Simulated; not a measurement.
Values are calculated unless marked as measured or tabulated.
A nucleus of charge 92.6 with 91 electrons, 91 electrons, occupied as [Rn] 5f5. Code: a radial shooting solver on a logarithmic mesh with Libxc functionals. Model: Dirac Kohn-Sham, BLYP, spin-unpolarised, spherical densities, point nucleus; open shells fill j = l - 1/2 first.

Unscreened Slater integrals over Kohn-Sham orbitals (cm^-1). Large and small components are both included. Empty in this configuration: 5f7/2.

integral          value
F0(5f5/2,5f5/2)  131050
F2(5f5/2,5f5/2)   62118
F4(5f5/2,5f5/2)   39614
F0(5f5/2,6p3/2)  112000
F2(5f5/2,6p3/2)   50567
G2(5f5/2,6p3/2)   36850
G4(5f5/2,6p3/2)   26346
F0(5f5/2,6p1/2)  122840
G2(5f5/2,6p1/2)   46392
F0(5f5/2,6s1/2)  131470
G3(5f5/2,6s1/2)   43356
F0(5f5/2,5f7/2)  128240
F2(5f5/2,5f7/2)   60516
F4(5f5/2,5f7/2)   38520
G2(5f5/2,5f7/2)   60449
G4(5f5/2,5f7/2)   38488
G6(5f5/2,5f7/2)   27917
F0(6p3/2,6p3/2)  103150
F2(6p3/2,6p3/2)   56165
F0(6p3/2,6p1/2)  109980
G2(6p3/2,6p1/2)   56361
F0(6p3/2,6s1/2)  114830
G1(6p3/2,6s1/2)   66939
F0(6p3/2,5f7/2)  110290
F2(6p3/2,5f7/2)   50365
G2(6p3/2,5f7/2)   37611
G4(6p3/2,5f7/2)   26729
F0(6p1/2,6p1/2)  119020
F0(6p1/2,6s1/2)  125680
G1(6p1/2,6s1/2)   85905
F0(6p1/2,5f7/2)  120650
G4(6p1/2,5f7/2)   32679
F0(6s1/2,6s1/2)  133940
F0(6s1/2,5f7/2)  128850
G3(6s1/2,5f7/2)   42886
F0(5f7/2,5f7/2)  125570
F2(5f7/2,5f7/2)   59056
F4(5f7/2,5f7/2)   37534
F6(5f7/2,5f7/2)   27204

The run behind this needed 0.2 s of wall time on one thread (processor not recorded).
